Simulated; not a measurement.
One start relaxed at several levels (unnamed code in def2-TZVP; correlated levels with the program's default frozen cores; r2SCANh unrestricted, CAM-B3LYP unrestricted, MP2 restricted, CCSD(T) restricted): [BrGe]+, multiplicity 1.

```xyz
2

Ge     0.0644    -0.0493    -1.0790
Br    -0.0644     0.0493     1.0790
```
Charge +1, spin multiplicity 1.

MP2 started from a stationary point reached with r2SCANh/def2-TZVP; CCSD(T) started from a stationary point reached with r2SCANh/def2-TZVP. Bonds are judged by distance (1.2 times the sum of covalent radii, 1.32 for bridging hydrogen, 1.5 where pieces are held stiffly; atoms across a flat four-ring of two O, N, S or halogen bridges, and doubly bridged s-block atoms, are not joined).

```tsv
level	first stationary point	lowering from it (kcal/mol)	final structure	point group	Br–Ge bonds (Å)	lowest mode (cm⁻¹)	rough cost (core-s, shared machine)
r2SCANh	minimum	0.0	same bonds	C∞v	2.200	374	80
CAM-B3LYP	minimum	0.0	same bonds	C∞v	2.200	376	70
MP2	minimum	0.0	same bonds	C∞v	2.191	387	80 (from a pre-relaxed start)
CCSD(T)	minimum	0.0	same bonds	C∞v	2.204	376	900 (from a pre-relaxed start)
```

No other multiplicity that converged ends lower.
r2SCANh, CAM-B3LYP: At the end point <S²> = 0.00.
